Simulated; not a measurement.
Relaxation of CH5AlN2 (9 atoms, charge 0, multiplicity 1), to a largest force component of 0.02 eV/Å in at most 40 steps.

Method: RKS PBE/def2-SVP.

```xyz
9
Properties=species:S:1:pos:R:3:forces:R:3
N -0.316 -0.153 -1.549 -0.33 -0.19 -1.46
C 0.193 0.124 -0.401 -0.51 -0.24 0.95
N 1.339 0.850 -0.349 -0.07 0.12 0.50
Al -0.927 -0.521 1.132 0.75 0.44 -0.31
H -1.205 -0.662 -1.473 -0.10 -0.08 0.06
H 1.851 0.901 0.514 0.36 0.09 0.44
H 1.834 1.028 -1.210 0.31 0.11 -0.59
H -2.230 -1.253 0.704 -0.51 -0.29 -0.22
H -0.537 -0.315 2.632 0.09 0.03 0.62
```

Where does it end, and by what steps?

The run converged. After 10 steps the energy has fallen by 0.092 eV; H9 moved furthest, 0.19 Å.

| step | energy less start (eV) | largest force component (eV/Å) | accepted |
| --- | --- | --- | --- |
| 0 | 0.0000 | 1.456 | yes |
| 1 | -0.0769 | 0.294 | yes |
| 2 | -0.0846 | 0.166 | yes |
| 3 | -0.0879 | 0.068 | yes |
| 4 | -0.0898 | 0.080 | yes |
| 5 | -0.0907 | 0.050 | yes |
| 6 | -0.0909 | 0.046 | yes |
| 7 | -0.0913 | 0.023 | yes |
| 8 | -0.0914 | 0.067 | yes |
| 9 | -0.0916 | 0.043 | yes |
| 10 | -0.0917 | 0.016 | yes |

```xyz
9
Properties=species:S:1:pos:R:3
N -0.259 -0.206 -1.653
C 0.137 0.113 -0.452
N 1.272 0.881 -0.310
Al -0.908 -0.479 1.143
H -1.155 -0.716 -1.616
H 1.762 0.901 0.582
H 1.839 1.034 -1.151
H -2.322 -1.149 0.804
H -0.364 -0.380 2.653
```

Run time: 20 s on 1 thread of Arm Neoverse V1, with other jobs on the host, peak memory 0.11 GiB.
